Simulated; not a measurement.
Values are calculated unless marked as measured or tabulated.
Lr53+, configuration [Kr] 4d10 4f4 (the NIST ground configuration).

Level of theory: scalar-relativistic Kohn-Sham, PBE, spin-polarised, spherical densities, finite nucleus; open shells are filled with parallel spins first (spin-orbit coupling, left out, can overturn this in heavy ions); Fermi nuclear charge, rms radius 5.95 fm (estimated from 0.836 A^(1/3) + 0.57 fm) (a radial shooting solver on a logarithmic mesh with Libxc functionals).

Energy parts (eV):
| part | energy |
|---|---|
| total | -967265.45 |
| kinetic | 1214400.72 |
| electron-nucleus | -2377181.65 |
| Hartree | 208379.08 |
| exchange-correlation | -12863.60 |

Orbitals (lengths in bohr, moments of r in powers of bohr; <r^-3> diverges for s and p1/2; r(90%) holds 90 % of the orbital's charge):
orbital  occ.  eigenvalue (eV)  <r^-3>       <r^4>  r(90%)
1s down     1        -156349.1       -   1.044e-07  0.0215
1s up       1        -156349.1       -   1.044e-07  0.0215
2s up       1        -32676.39       -  0.00001343  0.0753
2s down     1        -32676.11       -  0.00001343  0.0753
2p up       3        -26422.61   78150  0.00001401  0.0760
2p down     3        -26422.30   78150  0.00001401  0.0760
3s up       1        -10414.65       -   0.0004621   0.182
3s down     1        -10406.75       -   0.0004611   0.182
3p up       3        -8712.934   20120   0.0006029   0.195
3p down     3        -8704.074   20160   0.0006014   0.195
3d up       5        -7504.312    1985   0.0004684   0.184
3d down     5        -7497.388    1989   0.0004666   0.183
4s up       1        -4473.477       -    0.007487   0.362
4s down     1        -4462.238       -    0.007512   0.362
4p up       3        -3880.924    6421     0.01032   0.393
4p down     3        -3870.931    6396     0.01036   0.393
4d up       5        -3406.675   618.6     0.01118   0.403
4d down     5        -3396.652   615.6     0.01124   0.403
4f up       4        -2986.590   153.1    0.008501   0.379
4f down     0        -2974.128   152.7    0.008579   0.380
5s up       0        -2445.950       -     0.06942   0.627
5s down     0        -2440.984       -     0.06978   0.628
5p up       0        -2193.788    2632     0.09362   0.676
5p down     0        -2189.507    2620     0.09409   0.677

The highest occupied level is 4f up at -2986.6 eV. Spin moment in Bohr magnetons: 4. The electron density at the nucleus is 1.779e+07 e/bohr^3 (large components only). The density falls to 0.001 e/bohr^3 at r = 0.82 bohr. The spin density at the nucleus is -178.1 e/bohr^3 (1s 0.4, 2s -44.3, 3s -438.6, 4s 304.4). For comparison, the ionisation energy in NIST's Atomic Spectra Database is 2960 eV (theoretical). In exact Kohn-Sham theory the highest level is minus the ionisation energy, but local and semilocal functionals leave it too shallow, through self-interaction and a potential that decays too fast; potentials with the right tail come closer. Summed over all electrons, <r^2> = 2.167 bohr^2, which gives a Langevin (diamagnetic) susceptibility term of -1.72 x 10^-6 cm^3/mol.

Run time: the run behind this needed 0.23 s of wall time on one thread (processor not recorded).
